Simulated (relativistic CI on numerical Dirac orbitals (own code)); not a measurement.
Calculated at this level of theory: Dirac-Coulomb-Breit CI, KLI orbitals optimised for each configuration, a model potential for QED, unscaled Slater integrals (own radial code, finite nucleus).

CI space (outside the closed core [Ar]): 3d10.4s2, 3d10.4s.4p, 3d10.4p2, 3d10.4s.4d, 3d10.4s.4f, 3d10.4d2, 3d10.4f2, 3d10.4p.4d, 3d10.4p.4f, 3d10.4d.4f, 3d10.4s.5s, 3d10.4s.5p, 3d10.4s.5d, 3d10.4s.5f, 3d10.4s.5g, 3d10.4s.6s, 3d9.4s2.4p, 3d10.4s.6p, 3d10.4s.6d, 3d10.4s.6f, 3d9.4s2.4d, 3d10.4s.7s, 3d9.4s2.4f, 3d9.4s2.5s, 3d9.4s2.5p, 3d9.4s2.5d. Double excitations out of closed p, d and f shells are left out; levels of such configurations are missing from the list, as are those of other unlisted configurations, and high levels can miss mixing partners. These lack a partner that the ground configuration has and come out too high: 3d9.4s2.4p, 3d9.4s2.4d, 3d9.4s2.4f, 3d9.4s2.5s, 3d9.4s2.5p.

At this charge energies of transitions that change n are usually good to better than 1 %, and those within a shell (Δn = 0) to a few per cent.

Outline of the computed level scheme of Mt LXXX. Lowest level of each configuration: 3d10.4s2 1S_0 at 0.00 eV; 3d10.4s.4p 3P°_0 at 178.91 eV; 3d10.4p2 3P_0 at 405.55 eV; 3d10.4s.4d 3D_1 at 1297.71 eV; 3d10.4p.4d 3F°_2 at 1485.69 eV; 3d10.4s.4f 3F°_2 at 1740.81 eV; 3d10.4p.4f 3G_3 at 1937.12 eV; 3d10.4d2 3F_2 at 2608.33 eV.

Some strong electric-dipole decays among the lowest 45 levels: 3d10.4d2 3P_0 → 3d10.4p.4d 3D°_1 (4.5e+13 s⁻¹); 3d10.4p2 1S_0 → 3d10.4s.4p 1P°_1 (3.8e+13 s⁻¹); 3d10.4s.4d 3D_2 → 3d10.4s.4p 3P°_1 (3.1e+13 s⁻¹); 3d10.4p.4d 3D°_1 → 3d10.4p2 3P_0 (3.1e+13 s⁻¹); 3d10.4p.4d 3F°_3 → 3d10.4s.4d 3D_2 (2.7e+13 s⁻¹); 3d10.4s.4p 1P°_1 → 3d10.4s2 1S_0 (2.6e+13 s⁻¹); 3d10.4d2 3F_2 → 3d10.4p.4d 3F°_2 (2.3e+13 s⁻¹); 3d10.4d2 3P_1 → 3d10.4p.4d 3P°_2 (2.3e+13 s⁻¹).

LS names give the leading component of a level, which can be under half, so a name can repeat, a term be missing and a line seem to break the LS rules.

Timing: the calculation behind this took 5.4 s of wall time on one thread of Intel Xeon Platinum 8259CL (Skylake/Cascade Lake). The host was shared with other jobs.
